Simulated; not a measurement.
System: methoxy(dimethyl)borane, C3H9BO (charge 0, singlet). SMILES: COB(C)C

Atoms: C1, O2, B3, C4, C5, H6, H7, H8, H9, H10, H11, H12, H13, H14. Bonds: C1-O2, C1-H6, C1-H7, C1-H8, O2-B3, B3-C4, B3-C5, C4-H9, C4-H10, C4-H11, C5-H12, C5-H13, C5-H14.

Optimised bond lengths (Å) and angles (degrees) at several levels: PBE/def2-TZVP with the program; PBE0/def2-TZVP with the program; wB97X-V/def2-TZVP with the program.

```
coordinate  PBE/def2-TZVP  PBE0/def2-TZVP  wB97X-V/def2-TZVP
----------  -------------  --------------  -----------------
C1-O2                   …           1.410              1.419
C1-H6                   …           1.094              1.095
C1-H8                   …           1.090              1.091
O2-B3                   …           1.361              1.366
B3-C4                   …           1.577              1.584
B3-C5               1.576           1.570              1.576
C4-H9                   …           1.091              1.093
C4-H10                  …           1.096              1.097
O2-C1-H6                …           111.5              111.2
O2-C1-H7                …           111.5              111.2
```

Complete the blanks.


- C1-O2, PBE/def2-TZVP: 1.428
- C1-H6, PBE/def2-TZVP: 1.101
- C1-H8, PBE/def2-TZVP: 1.098
- O2-B3, PBE/def2-TZVP: 1.374
- B3-C4, PBE/def2-TZVP: 1.583
- C4-H9, PBE/def2-TZVP: 1.098
- C4-H10, PBE/def2-TZVP: 1.104
- O2-C1-H6, PBE/def2-TZVP: 111.4
- O2-C1-H7, PBE/def2-TZVP: 111.4
